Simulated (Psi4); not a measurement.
The Psi4 input:
```
memory 2 GB

molecule {
0 2
N     0.00107674    0.05252662    0.22290961
C    -0.00119711    1.43247889    0.07940335
C     1.20870810   -0.64841920   -0.12711140
C    -1.20848741   -0.65112173   -0.11479853
H     0.91995774    1.93255837    0.31358775
H    -0.92103430    1.93050006    0.32296552
H     1.30930264   -0.79359459   -1.21222697
H     1.20646811   -1.62978335    0.35106755
H     2.06996861   -0.08568093    0.22685824
H    -1.31980642   -0.79653405   -1.19883464
H    -2.06735332   -0.09030664    0.24793320
H    -1.19918176   -1.63247297    0.36332161
}

set {
  basis def2-sv(p)
  reference uks
}

energy('svwn')
print_variables()
```

What does this run give for the total energy, dipole moment, nuclear repulsion energy, number of basis functions?


```json
{
  "total_energy": "-172.719089 Ha",
  "dipole_moment": "1.32 D",
  "nuclear_repulsion_energy": "131.0176 Eh",
  "number_of_basis_functions": "72"
}
```

These values belong to the state on which the SCF converged, which isn't shown to be the lowest.

Roughly what does it cost on one core?

very roughly 11 core-seconds.
